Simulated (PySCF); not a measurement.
# Input and output of a scripted DFT run

The script drives PySCF SCF with an in-house response code with single-precision fitted integrals, so total energies wander by about 1e-6 Eh between cycles (the fitting error itself is about 1e-3 Eh and cancels in differences); atoms count from 0. Kgrid is the grid level of the response kernel; vcut the energy (Eh) above which virtual orbitals leave the response; delta the states run by ΔSCF (the anion only where the lumo is low enough to bind); pop asks for populations, which are stored and not printed; grid is the SCF grid level (2 if not given).

The basis has no diffuse functions, so the polarisability comes out too low.

Job and coordinates (Å):

```
{"job": {"kind": "uv", "basis": "def2-SVP", "grid": 1, "kgrid": 0, "vcut": 1.5, "nstates": 6, "ntriplets": 2, "tda": true, "delta": [], "pop": true, "xc": "PBE0"}, "charge": 0, "multiplicity": 1}
C      5.734287     0.597243     0.666643
Si     3.875073     1.019087     0.626382
C      3.335503     1.573204     2.372241
C      3.594933     2.425769    -0.634457
C      2.860385    -0.501040     0.107720
C      3.485449    -1.721217    -0.185766
C      2.750876    -2.814620    -0.557907
C      1.352642    -2.747567    -0.657991
C      0.601646    -3.892285    -1.047322
C     -0.745150    -3.838482    -1.146613
C     -1.452941    -2.635544    -0.866950
C     -2.851733    -2.590855    -0.974280
C     -3.544442    -1.440672    -0.707396
C     -2.874457    -0.271900    -0.318550
Si    -3.831748     1.326605     0.053432
C     -3.256690     2.699209    -1.143267
C     -5.704014     1.052463    -0.184506
C     -3.514143     1.846583     1.863218
C     -1.497384    -0.315947    -0.212365
C     -0.748439    -1.471841    -0.476423
C      0.692692    -1.529296    -0.369130
C      1.483760    -0.434693     0.008731
H      6.094288     0.280478    -0.307509
H      6.318028     1.463796     0.962575
H      5.949503    -0.197258     1.374731
H      3.903525     2.438984     2.699641
H      3.491213     0.782877     3.100826
H      2.283755     1.840089     2.402220
H      3.897940     2.124492    -1.633089
H      4.168679     3.308647    -0.368063
H      2.550483     2.716796    -0.686845
H      4.559905    -1.793914    -0.113815
H      3.240015    -3.752979    -0.781447
H      1.138838    -4.806522    -1.260078
H     -1.315722    -4.708023    -1.442453
H     -3.374858    -3.488747    -1.274433
H     -4.620157    -1.427257    -0.797232
H     -3.791808     3.626174    -0.958670
H     -2.195482     2.903934    -1.039905
H     -3.434065     2.418257    -2.177380
H     -6.254861     1.963764     0.028918
H     -6.083241     0.280273     0.478070
H     -5.940021     0.760415    -1.203397
H     -2.460358     2.029231     2.049765
H     -3.838592     1.075584     2.556162
H     -4.054355     2.756652     2.107226
H     -0.986633     0.585691     0.087999
H      1.007719     0.506712     0.234802
```

Command:

```bash
OMP_NUM_THREADS=1 python large_run.py task.json out
```

Question: What does the program print?

Answer: 
```
start: PBE on a coarse grid of 38830 points
cycle   1  E = -1354.1659952007  dE =  2.363e+00  |g| = 1.134e+00  |ddm| = 8.723e+00
cycle   2  E = -1353.7992971427  dE =  3.667e-01  |g| = 1.598e+00  |ddm| = 3.353e+00
cycle   3  E = -1354.5230685732  dE = -7.238e-01  |g| = 1.839e-01  |ddm| = 2.098e+00
cycle   4  E = -1354.5283841784  dE = -5.316e-03  |g| = 1.297e-01  |ddm| = 4.085e-01
cycle   5  E = -1354.5333364819  dE = -4.952e-03  |g| = 3.006e-02  |ddm| = 2.092e-01
cycle   6  E = -1354.5335773933  dE = -2.409e-04  |g| = 7.519e-03  |ddm| = 4.371e-02
final grid: 164356 points
cycle   7  E = -1354.9686812742  dE = -1.034e-02  |g| = 4.462e-02  |ddm| = 1.400e+00
cycle   8  E = -1354.9687315631  dE = -5.029e-05  |g| = 4.405e-02  |ddm| = 1.284e-01
cycle   9  E = -1354.9692547273  dE = -5.232e-04  |g| = 9.212e-03  |ddm| = 6.917e-02
cycle  10  E = -1354.9692766550  dE = -2.193e-05  |g| = 4.104e-03  |ddm| = 1.792e-02
cycle  11  E = -1354.9692778329  dE = -1.178e-06  |g| = 1.129e-03  |ddm| = 6.337e-03
cycle  12  E = -1354.9692788604  dE = -1.027e-06  |g| = 3.263e-04  |ddm| = 1.898e-03
cycle  13  E = -1354.9692806409  dE = -1.781e-06  |g| = 9.064e-05  |ddm| = 5.245e-04
converged SCF energy = -1354.9692806409

Static polarisability (au): isotropic 274.855, principal 162.327 290.902 371.337

Singlet excitations
state   eV       nm        f      main configurations
  1   4.0874    303.3   0.00001   H->L+1 0.51, H-1->L 0.48
  2   4.3541    284.8   0.21045   H->L 0.80, H-1->L+1 0.16
  3   5.0595    245.1   0.11035   H->L+1 0.37, H-1->L 0.33, H->L+2 0.20
  4   5.1999    238.4   0.04037   H-2->L 0.46, H->L+2 0.36, H-1->L 0.10
  5   5.2140    237.8   0.28935   H-1->L+2 0.44, H-1->L+1 0.22, H-2->L+1 0.21
  6   5.3806    230.4   0.85823   H-1->L+1 0.54, H-2->L+1 0.23

Triplet excitations (Tamm-Dancoff, eV): 2.9964 3.6023
```

Question: Roughly how long does this take on 1 thread of Arm Neoverse V1 (shared host), and how large is the basis?

Answer: About 3 min of wall time, peak memory 0.71 GiB; 446 basis functions and 1522 fitting functions.
